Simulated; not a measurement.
CH5FINOZr, SMILES `C[O][Zr]([NH2])([F])[I]`, 11 atoms. Charge 0, multiplicity 1. Correlated methods include outer-core shells of I, Zr, which these sets cover unevenly. Zr, I: def2 effective core potential. Hardware: A = 2 threads of an AMD EPYC 7R13 on a shared host and a share of an NVIDIA H100 80 GB; B = 2 threads of a server CPU on a shared host. Correlated methods freeze the cores. Open-shell runs search over several starts.

Task: How many basis functions does each run have, and how long does it take? RKS ωB97M-V/def2-QZVPP energy [A]; RKS PBE0-D4/def2-TZVP relaxation (15 steps) [A]; UKS ωB97M-V/def2-TZVPP energy of the cation [B]; UHF-CCSD(T)/def2-TZVPP energy of the cation [A]; RKS PBE0-D4/def2-QZVPP energy [A]; UKS PBE-D4/def2-TZVPP energy of the cation [B]; RKS ωB97M-V/def2-TZVPP energy and forces [B]; RHF-CCSD(T)/def2-TZVPP energy [A]; RHF-CCSD(T)/def2-SVP energy [A]; direct RPA on PBE orbitals/def2-TZVPP energy [B]; RKS PBE0-D4/def2-TZVP frequencies [A]; UHF-MP2/def2-QZVPP energy of the cation [A]. (Estimate.)

Result: The calculation gave: Other jobs shared the machine, so times are rough.

```tsv
level	job	functions	wall time	peak host memory (GiB)
RKS PBE0-D4/def2-QZVPP	energy [A]	541	5.5 s	1.1
RKS ωB97M-V/def2-QZVPP	energy [A]	541	8 s	1.3
direct RPA on PBE orbitals/def2-TZVPP	energy [B]	300	25 s	1
RKS ωB97M-V/def2-TZVPP	energy and forces [B]	300	27 s	1.4
UHF-MP2/def2-QZVPP	energy of the cation [A]	541	29 s	1.2
RHF-CCSD(T)/def2-SVP	energy [A]	138	33 s	0.78
RHF-CCSD(T)/def2-TZVPP	energy [A]	300	34 s	0.86
UKS PBE-D4/def2-TZVPP	energy of the cation [B]	300	43 s	0.71
RKS PBE0-D4/def2-TZVP	relaxation (15 steps) [A]	244	110 s	0.95
UHF-CCSD(T)/def2-TZVPP	energy of the cation [A]	300	120 s	2.3
RKS PBE0-D4/def2-TZVP	frequencies [A]	244	2.6 min	0.92
UKS ωB97M-V/def2-TZVPP	energy of the cation [B]	300	3.7 min	2.4
```
